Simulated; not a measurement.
The geometry has C3v symmetry (within 0.05 Å) and had no frequency check at the DFT level, so a distortion to lower symmetry isn't ruled out.

Species: adamantane-like cage (HSi)3(trifluoromethylSi)O6 (charge 0, multiplicity 1).

These are the program with CAM-B3LYP-D3(BJ)/def2-SVP // B3LYP-D3(BJ)/def2-SVP values and carry that method's errors.

Input:
```yaml
crystal:
  periodic: [false, false, false]
  atoms:
    - { symbol: Si, position_ang: [0.561301, 0.561398, 0.560893] }
    - { symbol: Si, position_ang: [0.580683, -1.43903, -1.455378] }
    - { symbol: Si, position_ang: [-1.456138, 0.580562, -1.438379] }
    - { symbol: Si, position_ang: [-1.438447, -1.455549, 0.58191] }
    - { symbol: O, position_ang: [1.457621, -0.424089, -0.440274] }
    - { symbol: O, position_ang: [-0.440237, 1.457614, -0.424328] }
    - { symbol: O, position_ang: [-0.423675, -0.43956, 1.458023] }
    - { symbol: O, position_ang: [-2.314562, -0.437409, -0.42057] }
    - { symbol: O, position_ang: [-0.421448, -2.314541, -0.436383] }
    - { symbol: O, position_ang: [-0.437868, -0.422086, -2.314139] }
    - { symbol: H, position_ang: [1.426205, -2.275989, -2.306169] }
    - { symbol: H, position_ang: [-2.307208, 1.425999, -2.275133] }
    - { symbol: H, position_ang: [-2.274933, -2.306121, 1.428115] }
    - { symbol: C, position_ang: [1.662584, 1.662641, 1.661094] }
    - { symbol: F, position_ang: [2.438294, 2.469755, 0.915456] }
    - { symbol: F, position_ang: [2.470184, 0.917748, 2.437006] }
    - { symbol: F, position_ang: [0.917744, 2.438855, 2.468454] }
basis:
  gaussian: { orbitals: def2-svp }
hamiltonian:
  xc: cam_b3lyp
  dispersion: d3bj
output:
  orbitals: { seedname: orb }
  forces: true
magnetization:
  spin_polarized: false
```

Output:

```
Functional definition: CAM-B3LYP
2113 factors; integrals over basis functions are off by at most 1.1e-3 eV
695 factors; integrals over basis functions are off by at most 3.4e-6 eV
mean field evaluation 1: about -52992.4693 eV, gradient 1.1e2 eV
mean field evaluation 2: about -52982.9474 eV, gradient 1.3e2 eV
mean field evaluation 4: about -53011.8905 eV, gradient 1.8e0 eV
mean field evaluation 8: about -53012.0339 eV, gradient 1.3e-1 eV
mean field evaluation 16: about -53012.0339 eV, gradient 1.5e-4 eV
mean field -53012.03392917 eV, -1948.1563140498 hartree, gradient 4.0e-5 eV, S^2 0.000000; 0 other end points of the search recorded, 0 dependent functions left out
reference -53012.03408038 eV, -1948.1563196065 hartree; 70, 70 occupied and 157, 157 virtual orbitals, 2113 factors
Total energy: -53012.67170030 eV, -1948.1797517066 hartree
Atom 0 at     0.561301     0.561398     0.560893 Å, force    -0.022660    -0.022224    -0.022491 eV/Å
Atom 1 at     0.580683    -1.439030    -1.455378 Å, force    -0.085760     0.060766     0.061932 eV/Å
Atom 2 at    -1.456138     0.580562    -1.438379 Å, force     0.062018    -0.085638     0.060926 eV/Å
Atom 3 at    -1.438447    -1.455549     0.581910 Å, force     0.060360     0.062408    -0.085826 eV/Å
Atom 4 at     1.457621    -0.424089    -0.440274 Å, force    -0.317825     0.020831     0.023604 eV/Å
Atom 5 at    -0.440237     1.457614    -0.424328 Å, force     0.023667    -0.317924     0.021094 eV/Å
Atom 6 at    -0.423675    -0.439560     1.458023 Å, force     0.021243     0.023235    -0.317910 eV/Å
Atom 7 at    -2.314562    -0.437409    -0.420570 Å, force     0.321193     0.006022     0.003610 eV/Å
Atom 8 at    -0.421448    -2.314541    -0.436383 Å, force     0.003925     0.321016     0.006167 eV/Å
Atom 9 at    -0.437868    -0.422086    -2.314139 Å, force     0.006253     0.003891     0.321075 eV/Å
Atom 10 at     1.426205    -2.275989    -2.306169 Å, force    -0.022550     0.027296     0.027526 eV/Å
Atom 11 at    -2.307208     1.425999    -2.275133 Å, force     0.027472    -0.022521     0.027217 eV/Å
Atom 12 at    -2.274933    -2.306121     1.428115 Å, force     0.027327     0.027401    -0.022536 eV/Å
Atom 13 at     1.662584     1.662641     1.661094 Å, force     0.107341     0.107526     0.107304 eV/Å
Atom 14 at     2.438294     2.469755     0.915456 Å, force    -0.212257    -0.222586     0.223056 eV/Å
Atom 15 at     2.470184     0.917748     2.437006 Å, force    -0.222524     0.222793    -0.212317 eV/Å
Atom 16 at     0.917744     2.438855     2.468454 Å, force     0.222777    -0.212293    -0.222430 eV/Å
Dipole moment:    -0.281806    -0.281891    -0.281570 e Å
```

Cost: roughly 50 core-seconds.
